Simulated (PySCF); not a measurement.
Job file and geometry (Å, from GFN2-xTB) of an NMR shielding run on SMILES C=CCN[SiH2]C(F)(F)F, C$_{4}$H$_{8}$F$_{3}$NSi, GIAO PBE0/pcSseg-1 NMR shielding, non-relativistic, gas phase (PySCF 2.14.0, density-fitted response routines); density fitting, a coarse starting grid and PySCF grid level 2 are the driver's defaults:

```
$ OMP_NUM_THREADS=1 python probes_run.py task.json out

{"job": {"kind": "nmr", "xc": "PBE0", "basis": "pcSseg-1"}, "charge": 0, "multiplicity": 1}
C      3.125229     0.709267    -0.114628
C      1.915466     0.317154    -0.465843
C      1.173032    -0.815669     0.177878
N     -0.102032    -0.387246     0.726691
Si    -1.549992    -0.353636    -0.170698
C     -2.829857     0.288496     1.134566
F     -2.403327     1.387966     1.797807
F     -3.129016    -0.617394     2.086259
F     -4.003584     0.632594     0.568166
H      3.678300     0.208554     0.663312
H      3.620385     1.535527    -0.594717
H      1.365389     0.830022    -1.243440
H      0.965693    -1.587356    -0.567787
H      1.777937    -1.255665     0.976188
H      0.024659     0.260243     1.493798
H     -1.688523     0.571739    -1.301404
H     -1.946757    -1.712565    -0.526596
```

**Question.** What does the program print?

**Answer.** 
```
coarse grid: 15248 points
cycle   1  E = -800.0762494639  dE =  1.146e+00  |g| = 9.019e-01  |ddm| = 3.631e+00
cycle   2  E = -799.9345245518  dE =  1.417e-01  |g| = 1.329e+00  |ddm| = 1.215e+00
cycle   3  E = -800.2206438689  dE = -2.861e-01  |g| = 6.473e-02  |ddm| = 7.259e-01
cycle   4  E = -800.2213077664  dE = -6.639e-04  |g| = 3.366e-02  |ddm| = 7.497e-02
cycle   5  E = -800.2215679224  dE = -2.602e-04  |g| = 8.644e-03  |ddm| = 3.132e-02
cycle   6  E = -800.2215812957  dE = -1.337e-05  |g| = 3.980e-03  |ddm| = 9.241e-03
cycle   7  E = -800.2215850611  dE = -3.765e-06  |g| = 4.274e-04  |ddm| = 3.531e-03
final grid: 145544 points
cycle   8  E = -800.2914452052  dE = -4.642e-05  |g| = 8.308e-03  |ddm| = 2.282e-02
cycle   9  E = -800.2914370660  dE =  8.139e-06  |g| = 1.071e-02  |ddm| = 1.544e-02
cycle  10  E = -800.2914607196  dE = -2.365e-05  |g| = 1.220e-03  |ddm| = 8.519e-03
cycle  11  E = -800.2914610294  dE = -3.099e-07  |g| = 3.347e-04  |ddm| = 1.157e-03
cycle  12  E = -800.2914610533  dE = -2.386e-08  |g| = 1.345e-04  |ddm| = 3.162e-04
cycle  13  E = -800.2914610569  dE = -3.591e-09  |g| = 2.914e-05  |ddm| = 1.077e-04
cycle  14  E = -800.2914610571  dE = -1.894e-10  |g| = 6.885e-06  |ddm| = 2.826e-05
converged SCF energy = -800.2914610571

GIAO shielding tensors (ppm)
atom      isotropic    diamagn.    paramagn.     s11        s22        s33       span
  0 C       65.389     252.307    -186.918    -45.718     80.564    161.320    207.038
  1 C       39.297     258.012    -218.715    -83.919     49.979    151.830    235.749
  2 C      135.406     242.866    -107.459    112.264    142.050    151.905     39.641
  3 N      239.999     325.851     -85.852    207.279    234.484    278.234     70.955
  4 Si     393.707     880.736    -487.029    347.883    393.282    439.957     92.074
  5 C       48.301     255.173    -206.872     43.900     47.384     53.619      9.719
  6 F      248.733     476.409    -227.676    147.010    260.462    338.728    191.718
  7 F      244.340     472.242    -227.901    145.133    252.922    334.966    189.833
  8 F      246.410     470.583    -224.173    144.172    264.767    330.291    186.118
  9 H       26.281      30.055      -3.774     22.777     25.814     30.253      7.476
 10 H       26.383      28.766      -2.382     23.432     25.415     30.303      6.870
 11 H       25.515      32.819      -7.303     22.321     24.854     29.371      7.050
 12 H       28.326      30.401      -2.074     24.111     28.240     32.628      8.517
 13 H       28.184      30.645      -2.461     23.085     27.588     33.878     10.793
 14 H       31.107      35.454      -4.347     21.665     31.708     39.949     18.284
 15 H       26.662      30.005      -3.342     22.886     25.413     31.688      8.802
 16 H       26.908      29.270      -2.362     23.993     24.936     31.795      7.802
```

**Question.** Turn these shieldings into chemical shifts. Shifts are taken against calculated references (same method and geometry level): 13C (σref 186.93) and 29Si (σref 349.16) and 1H (σref 31.72) against TMS; 15N (σref 267.73) vs NH3; 19F (σref 170.95) against CFCl3.

**Answer.** Averaging equivalent atoms: C 1: 147.6; C 5: 138.6; C 0: 121.5; C 2: 51.5; N 3: 27.7; Si 4: -44.5; F 6/7/8: -75.5; H 11: 6.20; H 9: 5.44; H 10: 5.33; H 15/16: 4.93; H 12/13: 3.46; H 14: 0.61 ppm. Unscaled 19F shifts against computed CFCl3 carry errors that often reach 10 to 50 ppm. Experimental scales use liquid or dissolved standards, which lie at an offset from isolated NH3 (liquid NH3: subtract about 20 ppm).

Size and cost of the density-fitted run: 200 basis functions, 74 s wall time on 1 thread of an Arm Neoverse N1, shared host; peak memory 0.88 GiB.
